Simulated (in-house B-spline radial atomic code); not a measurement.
A run on Zr- that did not converge. Method: scalar-relativistic (X2C) wB97X, spin-polarised, spherical fractional occupations, Fermi nucleus of rms radius 4.2694 fm; computed with an all-electron radial atomic-structure program (B-spline basis).

Command:
```bash
python run_scf.py task.json out
```
Settings (nuclear radius in fm, mass in u):
```
Z                40
configuration    [Kr] 4d3 5s2
hamiltonian      x2c
method           wb97x
spin_polarised   True
nucleus          fermi
rms_radius       4.2694
atomic_mass      89.9047
speed_of_light   137.035999084
```

First and last ten iterations of the last attempt (damped for 15 steps, keeping 80 % of the old Fock matrix, then DIIS):
```
 iter        energy (Eh)    residual
    1       -3596.441983    4.27e-01
    2       -3596.761481    1.51e-01
    3       -3597.491307    9.30e-02
    4       -3597.857581    5.67e-02
    5       -3598.042443    3.70e-02
    6       -3598.135725    2.61e-02
    7       -3598.182345    1.71e-02
    8       -3597.295534    5.27e-02
    9       -3598.113453    2.98e-02
   10       -3598.166452    2.06e-02
  111       -3598.222570    5.46e-04
  112       -3598.222582    1.04e-03
  113       -3598.222557    9.19e-04
  114       -3598.222587    1.05e-03
  115       -3598.222630    1.14e-03
  116       -3598.222595    7.89e-04
  117       -3598.222600    7.38e-04
  118       -3598.222616    1.13e-03
  119       -3598.222323    1.41e-03
  120       -3598.222254    1.06e-03
 not converged after 120 iterations
```

The smallest residual met was 5.0e-04; the threshold is about 4e-07. No energy from this run should be used.Radii and densities under X2C are those of the two-component orbitals, without the picture-change correction, which makes inner s shells of heavy atoms about 5 % too small.

The run behind this lasted 19 s of wall time on one thread (processor not recorded).
